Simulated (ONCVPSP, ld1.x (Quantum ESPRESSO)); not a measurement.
## Hardness and transferability of assorted potentials

Generated with ld1.x 7.5 (TM, RRKJ, ultrasoft, PAW), atompaw 4.2 or ONCVPSP 4.0.1. The cutoff is in Ry: for ld1.x and atompaw files where the sum of valence levels is converged to 10 mRy in a Bessel basis, for ONCV files where the hardest occupied wave has 1 mHa per electron of residual kinetic energy. The error is the largest all-electron minus pseudo excitation energy over each file’s own four to seven test configurations (ionisations up to +4, promotions, holes and added fractions of an electron), all of which were solved. The labels leave out finer settings (local radius, basis sizes, second energies), which also bear on the numbers. Spin-polarised tests are not counted. The rows are a selection from randomly drawn settings: files with unsolved tests, undetermined cutoffs or missed reference levels are left out.

A true bound ghost makes a file unfit for plane-wave use even where its test errors are small: the radial tests pick states by their node count and pass the ghost by.

```tsv
element	potential	cutoff (Ry)	largest error (meV)	bound ghosts
P	ONCV, PBE, fully relativistic, rc 0.90/0.90/0.80 (spd), local smoothed, core correction yes, reference 2s2 2p6 3s2 3p2, qcut 11.4/19.1/11.5, projectors 2/2/2	240	-525	none
Co	ONCV, LDA (Perdew-Wang 92), scalar-relativistic, rc 1.10/1.05/1.70 (spd), local smoothed, core correction yes, reference 3s2 3p6 3d7.5 4s1.5, qcut 9.8/13/10.2, projectors 2/2/2	76	+13	none
Tc	ONCV, PBEsol, scalar-relativistic, rc 1.85/1.70/1.75 (spd), local smoothed, core correction no, reference 4s2 4p6 4d5 5s0.5, qcut 6.5/9/9.5, projectors 2/2/2	48	-1.6	none
Ru	ONCV, PBE, scalar-relativistic, rc 1.40/1.85/2.20 (spd), local smoothed, core correction yes, reference 4s2 4p6 4d6, qcut 8.3/7/6.2, projectors 2/2/2	54	-183	none
Sb	TM, LDA (PZ), scalar-relativistic, rc 1.80/1.85 (sp), local s, core correction yes, reference 5s2 5p3	30	-139	none
W	ONCV, LDA (Perdew-Wang 92), scalar-relativistic, rc 2.05/1.90/1.90 (spd), local smoothed, core correction yes, reference 5s2 5p6 5d4 6s1.75, qcut 5.4/6.6/4.4, projectors 2/2/2	69	-15	none
Es	ONCV, PBEsol, scalar-relativistic, rc 2.35/1.55/2.40/1.20 (spdf), local smoothed, core correction yes, reference 5f11 6s2 6p6 7s2, qcut 5.4/4.4/4.5/13.8, projectors 3/2/2/1	144	-46	s
```

**Question.** Fill in the row for Bi: ultrasoft, PBE, scalar-relativistic, rc 1.90/2.25/1.60 (spd), local smoothed, core correction yes, reference 5d10 6s1 6p4.

**Answer.** cutoff 55 Ry, largest error -134 meV, bound ghosts: none.

**Question.** Fill in the row for Pb: ONCV, PBE, scalar-relativistic, rc 2.10/1.95/1.80/0.60 (spdf), local smoothed, core correction no, reference 4f14 5d10 6s2, qcut 3.2/4.5/9.9/32, projectors 2/2/2/2.

**Answer.** cutoff 807 Ry, largest error -2343 meV, bound ghosts: s, p, d.

**Question.** Fill in the row for K: TM semilocal, LDA (PZ), scalar-relativistic, rc 2.15/1.70/4.20/4.55 (spdf), local d, core correction no, reference 3s2 3p6 3d1 4s0 4p0.

**Answer.** cutoff 25 Ry, largest error +937 meV, bound ghosts: none.

Time and hardware: 10 timed runs behind this took 2.4 to 8.8 s of wall time each (median 4.8 s), on one thread (processor not recorded).
